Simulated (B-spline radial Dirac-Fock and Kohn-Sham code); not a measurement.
## Cm 6s: cross section and angular parameters

System: atomic curium, [Rn] 5f7 6d1 7s2; threshold 60.11 eV (orbital energy of the model). Calculated with an atomic code on a B-spline grid, using Dirac-Hartree-Slater photoionisation with a Latter tail; cross sections with all multipoles, angular parameters from the dipole term and its interference with E2.

The run's input, task.json:

```json
{"items": [{
  "Z": 96,
  "q": 0,
  "cfg": [[1, 0, 2], [2, 0, 2], [2, 1, 6], [3, 0, 2], [3, 1, 6], [3, 2, 10], [4, 0, 2], [4, 1, 6], [4, 2, 10], [4, 3, 14], [5, 0, 2], [5, 1, 6], [5, 2, 10], [5, 3, 7], [6, 0, 2], [6, 1, 6], [6, 2, 1], [7, 0, 2]],
  "A": 247,
  "rrms": 5.8153,
  "do": "xps",
  "hv": [65.1, 72.3, 73.9, 80, 99.5, 100, 104.0, 144.0, 155.0, 193.0, 200, 317.0, 400, 656.0, 664.0, 708.0, 800, 1000, 1486.9, 1520.0, 1620.0, 3420.0, 4680.0, 6230.0, 6600.0, 6640.0, 8810.0, 12200.0, 13400.0, 15000],
  "edges": {"K": 128241.0, "L1": 24526.0, "L2": 23651.0, "L3": 18970.0, "M1": 6337.0, "M2": 5937.0, "M3": 4838.0, "M4": 4224.0, "M5": 4009.0, "N1": 1684.0, "N2": 1498.0, "N3": 1207.0, "N4": 916.0, "N5": 862.0, "N6": 484.0, "N7": 470.0, "O1": 383.0, "O2": 313.0, "O3": 229.0, "O4": 124.0, "O5": 110.0}
}]}
```

Launch: `python xray2_run.py task.json out`

For linearly polarised light dσ/dΩ = σ/(4π) [1 + β P₂(cos θ) + (δ + γ cos²θ) sin θ cos φ], with θ from the polarisation vector and φ the angle between the beam and the projection of the electron momentum on the plane normal to the polarisation.

```
hν (eV)  σ (kb)       β       γ
   72.3     200  -0.412   0.215
   73.9     186  -0.465   0.203
     80     148  -0.620   0.152
   99.5    87.5  -0.847  -0.005
    100    86.6  -0.848  -0.008
    104    80.2  -0.844  -0.028
    144    48.2  -0.455  -0.094
    155       ?       ?       ?
    193    34.6   0.092  -0.014
    200    33.2   0.151  -0.001
    317    19.7   0.729   0.193
    400    15.1   0.951   0.296
    656    8.04   1.265   0.488
    664    7.91   1.271   0.492
    708    7.25   1.301   0.513
    800    6.13   1.353   0.550
   1000    4.47   1.434   0.606
 1486.9    2.48   1.545   0.654
   1520    2.40   1.551   0.655
   1620    2.18   1.565   0.656
   3420   0.658   1.694   0.520
   4680   0.390   1.731   0.379
   6230   0.239   1.760   0.221
   6600   0.216   1.765   0.187
   6640   0.214   1.766   0.183
   8810   0.129   1.788   0.016
  12200  0.0707   1.808  -0.142
  13400  0.0593   1.813  -0.174
  15000  0.0478   1.818  -0.200
```

Q: Give the values at 155 eV.

A: σ = 44.2 kb, β = -0.315, γ = -0.083.
